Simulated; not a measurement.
**Isomers**

Structures of C2H5NSi, closed shell, relaxed at PBE0-D4/def2-TZVP (vibrations not checked; lower isomers may exist, and structures with a doubtful reference or unclear bonds are left out). Computed with an electronic-structure code (basis: def2-TZVPP); correlated methods freeze the cores. B3LYP uses VWN-RPA correlation.

**Question.** Rank them by CCSD(T) energy, lowest first, and give each one's height above the lowest. Links in brackets join atoms within 1.22 times the sum of their covalent radii (1.1 for two metals). (To be estimated.)
A.
C₂H₅NSi ([CH2][N][Si][CH3])
```
9
angstrom
C -0.2618 1.4191 -0.9442
Si -1.2828 0.5349 0.4066
C 0.4504 -1.7086 1.0659
N -0.2214 -0.7163 0.7156
H -0.2332 0.7992 -1.8464
H -0.7189 2.3760 -1.2044
H 0.7688 1.5931 -0.6243
H 0.3516 -2.6779 0.5651
H 1.1736 -1.6547 1.8870
```
B.
C₂H₅NSi (C=N[SiH]=C)
```
9
angstrom
C -0.7329 0.5018 -1.4713
Si -0.3021 -0.5012 -0.1756
C 1.0787 -0.6730 2.0644
N 0.7363 0.0459 1.0847
H -0.3755 1.5205 -1.5596
H 0.7540 -1.7144 2.2163
H -1.3867 0.1517 -2.2612
H -0.7787 -1.9009 -0.0324
H 1.7425 -0.2677 2.8353
```
C.
C₂H₅NSi (C#C[SiH2]N)
```
9
angstrom
C 0.0164 0.5946 -2.3466
C 0.2058 0.4559 -1.1624
Si 0.4748 0.2292 0.6399
N -0.6101 -0.8479 1.4120
H -0.1494 0.7183 -3.3924
H 0.3270 1.5629 1.2691
H 1.8487 -0.3006 0.8075
H -0.5418 -1.8367 1.2303
H -1.5714 -0.5757 1.5426
```
D.
C₂H₅NSi ([CH3][CH][N][SiH])
```
9
angstrom
C -0.8955 1.3872 -0.6342
C 0.3572 0.5762 -0.6457
N 0.5226 -0.4841 -0.0037
Si 0.6228 -2.0111 0.6529
H -1.2805 1.4974 -1.6529
H -1.6540 0.9221 -0.0060
H 1.1789 0.9651 -1.2611
H 1.1695 -1.5027 1.9873
H -0.6864 2.3961 -0.2648
```

**Answer.** Computed: C (0.0 kJ/mol), A (36.2 kJ/mol), D (46.8 kJ/mol), B (101.6 kJ/mol). Heights count from the lowest.

**Question.** Do PBE-D4, r2SCAN-D4, PBE0-D4, B3LYP-D4, wB97M-V, HF, MP2 give the same order? (A judgement: the text doesn't fix the answer.)

**Answer.** The calculation gives: Lowest first: PBE-D4 A < C < D < B. The others agree with CCSD(T).

The T1 diagnostic stays at or below 0.019. The restricted Hartree–Fock reference is unstable towards an unrestricted one at one or more of these structures.

For scale, one of the runs: CCSD(T)/def2-TZVPP, 205 basis functions, launched by `dft run in.yaml --threads 2 --pin off --events-out ev --progress --plain --max-ram 4352MiB`. Hardware: 2 CPU threads of an Arm Neoverse V1, shared host. Wall time 87 s; peak host memory 2.6 GiB.
